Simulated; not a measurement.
Input file:

```yaml
crystal:
  periodic: [false, false, false]
  atoms:
    - { symbol: Al, position_ang: [0.0, 0.0, 0.0] }
    - { symbol: Cl, position_ang: [0.0, 0.0, 2.58] }
    - { symbol: C, position_ang: [1.706, 0.0, -0.985] }
    - { symbol: H, position_ang: [2.0356, -1.0462, -1.1552] }
    - { symbol: H, position_ang: [1.5695, 0.508, -1.9624] }
    - { symbol: H, position_ang: [2.4756, 0.5381, -0.3932] }
    - { symbol: C, position_ang: [-1.706, 0.0, -0.985] }
    - { symbol: H, position_ang: [-2.2662, -0.9305, -0.7558] }
    - { symbol: H, position_ang: [-2.3102, 0.8797, -0.6796] }
    - { symbol: H, position_ang: [-1.5043, 0.0508, -2.0753] }
    - { symbol: H, position_ang: [0.0834, 1.7631, 0.5865] }
    - { symbol: H, position_ang: [0.071, 1.502, 1.5585] }
basis:
  gaussian: { orbitals: "6-31G*" }
hamiltonian:
  xc: b3lyp
  dispersion: d4
relax:
  f_tol: 0.15
  max_steps: 25
  restrain:
    - { distance: [0, 10], at: 1.56, k: 30.0 }
    - { distance: [11, 1], at: 1.37, k: 30.0 }
    - { distance: [0, 1], at: 3.43, k: 30.0 }
    - { distance: [11, 10], at: 1.86, k: 30.0 }
output:
  orbitals: {}
```

Launched with:

```bash
$ dft run input.yaml --threads 2 --pin off --max-ram 3072MiB --backend cpu --events-out ev --progress --plain --runs-dir out
```

Hardware: 2 threads of Intel(R) Xeon(R) Processor @ 2.50GHz (Skylake/Cascade Lake) (shared host).

Roughly how long does this run take, and how much memory?

58 s, with a peak of 0.19 GiB, for 8 ionic steps.
